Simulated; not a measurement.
Calculated with an electronic-structure code (gas phase, PBE0-D4/def2-TZVP geometries, no zero-point term in ΔE). CCSD(T)/CBS is the MP2 limit (def2-TZVPP, def2-QZVPP) plus CCSD(T) − MP2 in def2-TZVPP, frozen cores. Functionals use def2-TZVPP. For Ge outer-core shells are correlated without core-valence functions, which leaves a few kJ/mol of doubt a bond. Scalar relativity is left out up to krypton. Each species was taken in one conformer, which may not be the lowest.

Consider the redistribution: `C[CH2][GeH3]` + `O[SiH2][SiH2]Cl` → `C[CH2][GeH2][Cl]` + `O[SiH2][SiH3]`.

`C[CH2][GeH3]`:

Z-matrix (Å, degrees):
```
C
C 1 1.522
H 1 1.094 2 111.5
H 1 1.093 2 111.5 3 -120.0
H 1 1.093 2 111.5 3 120.0
Ge 2 1.960 1 113.0 3 180.0
H 2 1.093 1 110.8 3 -59.1
H 2 1.093 1 110.8 3 59.0
H 6 1.541 2 110.0 1 -59.6
H 6 1.541 2 110.0 1 59.6
H 6 1.540 2 111.1 1 -180.0
```

`O[SiH2][SiH2]Cl`:

```xyz
9

O     0.084   -0.980    1.752
Si    0.754   -0.774    0.260
Si   -0.316    1.031   -0.795
Cl   -2.327    0.752   -0.355
H    -0.874   -0.933    1.802
H     2.201   -0.526    0.471
H     0.589   -1.979   -0.602
H     0.066    2.362   -0.259
H    -0.176    1.049   -2.274
```

`C[CH2][GeH2][Cl]`:

```xyz
11

C    -1.281   -0.647    0.113
C     0.214   -0.735   -0.153
Ge    1.141    0.957    0.120
Cl    0.283    2.391   -1.261
H    -1.489   -0.359    1.146
H    -1.769   -1.609   -0.065
H    -1.756    0.091   -0.537
H     0.692   -1.470    0.502
H     0.415   -1.049   -1.181
H     0.910    1.538    1.525
H     2.641    0.891   -0.209
```

`O[SiH2][SiH3]`:

```xyz
9

O    -2.027   -0.426   -0.022
Si   -0.643    0.042   -0.798
Si    1.172    0.275    0.673
H    -2.007   -1.252    0.462
H    -0.265   -0.931   -1.865
H    -0.968    1.341   -1.438
H     2.399    0.643   -0.087
H     1.428   -1.014    1.377
H     0.910    1.321    1.698
```

| level | ΔE (kJ/mol) |
| --- | --- |
| B97M-V | 10.8 |
| r2SCAN0-D4 | 10.4 |

(1) What does CCSD(T)/CBS give? (Best estimate.)

Largest T1 diagnostic among the species: 0.012.

Answers

(1) Computed: +12.1 kJ/mol. The listed levels differ from it by -1.3, -1.7 kJ/mol.

At CCSD(T), def2-SVP lies −7.5 kJ/mol from the extrapolated value and def2-TZVPP −4.4 kJ/mol. In def2-TZVPP, CCSD(T) changes the Hartree–Fock value by +3.4 kJ/mol (the triples alone add +0.1 kJ/mol) and MP2 changes it by +5.0 kJ/mol.

CCSD(T)/CBS has its own doubt, a few kJ/mol and more with outer-core shells, so smaller differences from it don't rank the levels.

Wall-clock times of runs on species here (9 to 11 atoms): PBE0-D4/def2-TZVPP single point (4 runs), 1.9 to 2.9 s each on 2 to 4 threads; r2SCAN0-D4/def2-TZVPP single point (4 runs), 3.2 to 4.7 s each on 2 to 4 threads; B97M-V/def2-TZVPP single point (4 runs), 6.5 to 8.5 s each on 2 to 4 threads; MP2/def2-QZVPP single point (3 runs), 11 to 22 s each on 2 to 4 threads; CCSD(T)/def2-QZVPP single point, 23 s on one NVIDIA H100 GPU, with 2 threads; PBE0-D4/def2-TZVP vibrational analysis (4 runs), 80 s to 2.3 min each on 2 to 4 threads. They ran on AMD EPYC 7R13 or Arm Neoverse V2 (where recorded). Some hosts and some GPUs were shared with other jobs. The program was a development build.
